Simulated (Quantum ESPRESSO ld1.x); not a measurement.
Values are calculated unless marked as measured or tabulated.
Fm IV, 97 electrons, occupied as [Rn] 5f10 7p1 (not the ground configuration). Code: ld1.x of Quantum ESPRESSO 7.5. Model: scalar-relativistic Kohn-Sham, BLYP, spin-unpolarised, spherical densities, point nucleus.

Normalised radial functions P(r) = r R(r), r in bohr:

| r | 5s | 5d | 6s |
|---|---|---|---|
| 0.0005019 | 0.1360 | 0.0000 | 0.0623 |
| 0.0006911 | 0.1649 | 0.0000 | 0.0755 |
| 0.0009442 | 0.1972 | 0.0000 | 0.0903 |
| 0.0013 | 0.2337 | 0.0001 | 0.1070 |
| 0.001791 | 0.2714 | 0.0002 | 0.1243 |
| 0.002446 | 0.3053 | 0.0004 | 0.1398 |
| 0.003369 | 0.3299 | 0.0010 | 0.1510 |
| 0.004639 | 0.3328 | 0.0024 | 0.1523 |
| 0.006338 | 0.2994 | 0.0053 | 0.1370 |
| 0.008728 | 0.2103 | 0.0118 | 0.0960 |
| 0.01202 | 0.0527 | 0.0260 | 0.0238 |
| 0.01655 | -0.1645 | 0.0552 | -0.0757 |
| 0.02261 | -0.3812 | 0.1095 | -0.1747 |
| 0.03114 | -0.4922 | 0.2059 | -0.2249 |
| 0.04289 | -0.3419 | 0.3479 | -0.1547 |
| 0.05859 | 0.1000 | 0.4976 | 0.0488 |
| 0.08069 | 0.5992 | 0.5554 | 0.2755 |
| 0.1111 | 0.5896 | 0.3498 | 0.2617 |
| 0.1518 | -0.1665 | -0.1613 | -0.0941 |
| 0.2091 | -0.9434 | -0.7010 | -0.4278 |
| 0.2879 | -0.4983 | -0.6515 | -0.1513 |
| 0.3933 | 0.8946 | 0.1733 | 0.4838 |
| 0.5416 | 1.6353 | 1.1333 | 0.4889 |
| 0.7459 | 1.0906 | 1.3288 | -0.3830 |
| 1.019 | 0.3566 | 0.8339 | -1.0605 |
| 1.403 | 0.0521 | 0.2993 | -0.9329 |
| 1.933 | 0.0029 | 0.0588 | -0.4248 |
| 2.64 | 0.0001 | 0.0059 | -0.1057 |
| 3.636 | 0.0000 | 0.0002 | -0.0117 |
| 5.007 | 0.0000 | 0.0000 | -0.0005 |
| 6.84 | 0.0000 | 0.0000 | 0.0000 |
| 9.42 | 0.0000 | 0.0000 | 0.0000 |

5s: eigenvalue -478.31 eV, 4 radial nodes at r = 0.0131, 0.0552, 0.144, 0.324 bohr, <r> = 0.565 bohr, 90 % of the charge inside 0.796 bohr. 5d: eigenvalue -176.67 eV, 2 radial nodes at r = 0.139, 0.373 bohr, <r> = 0.740 bohr, 90 % of the charge inside 1.07 bohr. 6s: eigenvalue -97.020 eV, 5 radial nodes at r = 0.0131, 0.0550, 0.142, 0.310, 0.660 bohr, <r> = 1.22 bohr, 90 % of the charge inside 1.73 bohr.

Run time: the calculation behind this took 1.5 s (wall time) on one thread (processor not recorded).
